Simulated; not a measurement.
Isolated molecules relaxed with PBE0-D4/def2-TZVP; ΔE leaves out vibrations. CCSD(T)/CBS adds triple-zeta CCSD(T) − MP2 to the extrapolated MP2 energy (def2 sets, frozen cores). DFT in def2-TZVPP. B3LYP here is the variant with VWN-RPA as its local correlation; programs differ in this. Elements past krypton have def2 core potentials. For Sn outer-core shells are correlated without core-valence functions, which leaves a few kJ/mol of doubt a bond. Each species was taken in one conformer, which may not be the lowest.

Reaction (formal exchange of groups at the Sn–C bond): `N=C[CH2][SnH3]` + `CBC` → `C[B](C)[SnH3]` + `CC=N`

Problem. Is it downhill or uphill in electronic energy at CCSD(T)/CBS, and by how much? (An estimate is asked.)

Solution. The program gave: Downhill: ΔE = -7.4 kJ/mol.

Problem. What do these levels give: B3LYP-D4, r2SCAN, PBE0, CCSD/def2-TZVPP, HF/def2-QZVPP, SCS-MP2/def2-QZVPP? (Best estimate.)

Solution. The calculation gave: B3LYP-D4 -6.6, r2SCAN -7.8, PBE0 -10.3, CCSD/def2-TZVPP -6.7, HF/def2-QZVPP -1.0, SCS-MP2/def2-QZVPP -1.7 kJ/mol.

Largest T1 diagnostic among the species: 0.013.

Wall times of runs on species here (8 to 13 atoms): PBE0-D4/def2-TZVPP single point (4 runs), 1.1 to 3 s each; CCSD(T)/def2-TZVPP single point (4 runs), 12 s to 3.5 min each. They ran on 2 to 4 threads of Arm Neoverse V1 or Arm Neoverse V2 (where recorded). Some hosts were shared with other jobs. The program was a development build.
